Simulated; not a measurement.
Correlation energies from several functionals, in hartree. Species: Bi3+ [Hg]; Eu52+ [Ne] 3s1; Rf3+ [Rn] 5f14 7s1. All-electron calculation, non-relativistic Kohn-Sham, PBE, spin-polarised, spherical densities, point nucleus. Program: a radial shooting solver on a logarithmic mesh with Libxc functionals. Every spin shell is full or empty, so the densities are truly spherical. Functionals are evaluated on that one density, not self-consistently.

functional,Bi3+,Eu52+,Rf3+
PW92,-8.5235,-1.4482,-11.073
VWN5,-8.5580,-1.4522,-11.116
PZ,-8.5314,-1.4527,-11.088
Wigner,-4.3536,-0.57623,-5.4874
Chachiyo,-8.4332,-1.4396,-10.965
PBE,-5.0126,-0.46426,-6.6661
PBEsol,-5.6067,-0.56041,-7.4154
LYP,-4.4178,-0.56117,-5.6730
P86,-5.6298,-0.87778,-7.4560
PW91,-5.3799,-0.58451,-7.1318
OP (B88),-4.3378,-0.53774,-5.5972
TPSS,-5.0110,-0.46642,-6.6610
SCAN,-5.0389,-0.47281,-6.7328
B95,-6.2499,-0.78079,-8.3685

Timing: 3 timed runs behind this took 0.18 to 0.54 s of wall time each, on one thread (processor not recorded).
